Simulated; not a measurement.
A set of 12 reactions (redistribution), with CCSD(T)/CBS values in kJ/mol:

| reaction | ΔE |
| --- | --- |
| `B[SiH2]CB[SiH3]` + `B[SiH](C)S` → `B[SiH](C)B[SiH3]` + `B[SiH2]CS` | 197.5 |
| `C[B]([GeH3])[AlH][F]` + `FC(F)[SiH3]` → `[F][AlH][CH](F)[SiH3]` + `C[B](F)[GeH3]` | -224.6 |
| `N[SiH](Cl)Cl` + `N[SiH](F)[SeH]` → `N[SiH](F)[Si](N)(Cl)Cl` + H₂Se | 71.0 |
| `NB(N)Cl` + `C[SiH2][SiH2]O` → `NBCl` + `C[SiH2][SiH](N)O` | 16.4 |
| `CC[SiH2][SeH]` + `C#[C][Ge]([F])([F])[O]C` → `C[O][Ge]([F])([F])[SeH]` + `C#C[SiH2]CC` | -14.4 |
| `[CH3][In]([CH3])[NH2]` + `OB1CS1` → `[CH3][In]([NH2])[OH]` + `CB1CS1` | 39.0 |
| `CCB(S)S` + `NBS` → `CCBS` + `NB(S)S` | 21.0 |
| `C[Si](C)(F)[SeH]` + `C[CH2][AlH][Br]` → `C[CH2][AlH][SeH]` + `C[Si](C)(F)Br` | -1.4 |
| `[CH3][Mg][Cl]` + `C[N](C)[V]([OH])([Cl])=[N]C(C)(C)C` → `[CH3][Mg][N](C)C` + `CC(C)(C)[N]=[V]([OH])([Cl])[Cl]` | 117.4 |
| `[OH][GeH]([F])[S][SiH3]` + `C#C[SiH2]O` → `[OH][GeH]([OH])[F]` + `C#C[SiH2]S[SiH3]` | 37.5 |
| `C[O][Al]([SH])[SH]` + `F[SiH2]P` → `[F][Al]([SH])[SH]` + `CO[SiH2]P` | -11.9 |
| `BCBN` + `O[SiH2][Se][SiH3]` → `NB[Se][SiH3]` + `BC[SiH2]O` | 12.1 |

Isolated molecules relaxed with PBE0-D4/def2-TZVP; ΔE leaves out vibrations. CCSD(T)/CBS is the MP2 limit (def2-TZVPP, def2-QZVPP) plus CCSD(T) − MP2 in def2-TZVPP, frozen cores. This one scheme is used for every species. DFT in def2-TZVPP. def2 core potentials past Kr. For Br, Ge, In, Mg, Se, V outer-core shells are correlated without core-valence functions, which leaves a few kJ/mol of doubt a bond. Scalar relativity is left out up to krypton. One conformer a species, not always the lowest. Close contacts that the SMILES don't draw, and that count in the energies: H···B 1.28 Å in `B[SiH2]CB[SiH3]`.

Q: Give the mean, mean absolute and largest difference (level minus CCSD(T)/CBS, kJ/mol) for: PBE-D4, r2SCAN-D4, PBE0-D4, ωB97M-V, B2PLYP, PBE, r2SCAN, PBE0, SCS-MP2/def2-TZVPP, CCSD(T)/def2-TZVPP, MP2/def2-QZVPP, HF/CBS(def2), MP2/CBS(def2), CCSD/CBS(def2). (An estimate is asked.)

A: Computed: 
| level | mean | mean absolute | largest |
| --- | --- | --- | --- |
| PBE-D4 | 0.4 | 8.2 | 29.4 |
| r2SCAN-D4 | 1.2 | 4.6 | 23.1 |
| PBE0-D4 | 1.9 | 6.5 | 25.5 |
| ωB97M-V | 0.9 | 3.9 | 13.4 |
| B2PLYP | -2.0 | 4.0 | -13.8 |
| PBE | 0.1 | 7.4 | 22.1 |
| r2SCAN | 1.1 | 4.5 | 21.9 |
| PBE0 | 1.6 | 6.0 | 19.7 |
| SCS-MP2/def2-TZVPP | -0.8 | 3.2 | -8.8 |
| CCSD(T)/def2-TZVPP | -0.1 | 2.4 | 7.3 |
| MP2/def2-QZVPP | 1.6 | 4.3 | 23.5 |
| HF/CBS(def2) | -5.5 | 13.4 | -94.3 |
| MP2/CBS(def2) | 1.7 | 4.4 | 25.6 |
| CCSD/CBS(def2) | -1.0 | 2.4 | -14.0 |

The largest T1 diagnostic in the set is 0.025, for `CC(C)(C)[N]=[V]([OH])([Cl])[Cl]` (customary mark 0.02).

CCSD(T)/CBS is a level of theory with its own doubt, and the functionals carry their triple-zeta basis error, so these figures describe this set and don't rank the functionals.

Wall-clock times of runs on species here (3 to 27 atoms): PBE-D4/def2-TZVPP single point (48 runs), 0.75 to 10 s each on 2 to 11 threads, plus one NVIDIA H100 GPU for 6 of the runs; B97M-V/def2-TZVPP single point (33 runs), 2.3 to 23 s each on 2 to 11 threads, plus one NVIDIA H100 GPU for 4 of the runs; MP2/def2-QZVPP single point (44 runs), 4.3 to 63 s each on 2 to 11 threads, plus one NVIDIA H100 GPU for 8 of the runs; PBE0-D4/def2-TZVP vibrational analysis (31 runs), 4.5 s to 5.8 min each on 2 to 4 threads, plus one NVIDIA H100 GPU for 2 of the runs. They ran on various AMD EPYC, Arm Neoverse and Intel Xeon processors (where recorded). Some hosts and some GPUs were shared with other jobs. The program was a development build.
